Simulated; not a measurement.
The numbers below are computed, except where a source is named.
Q: The mean radii <r> (bohr) of the occupied orbitals of an atom or ion are listed with their occupations. Code: a radial shooting solver on a logarithmic mesh with Libxc functionals. Model: Dirac Kohn-Sham, XLYP, spin-unpolarised, spherical densities, point nucleus.

orbital  occ.      <r>
1s1/2       2  0.01195
2s1/2       2  0.04875
2p1/2       2  0.03893
2p3/2       4  0.04994
3s1/2       1   0.1200

Name the element and its charge. Open shells, if any, fill j = l - 1/2 first.

A: Z = 100, fermium, charge +89: Fm89+ in [Ne] 3s1. The 1s radius gives Z: for a bare nucleus <r> = (2 gamma + 1)/(2Z) with gamma = sqrt(1 - (Z/c)^2), 0.01184 bohr for Z = 100, and screening makes it slightly larger (0.01195 here). The occupations add up to 11, and the charge is Z minus that.

Cost: the calculation behind this took 0.07 s on one thread (processor not recorded).
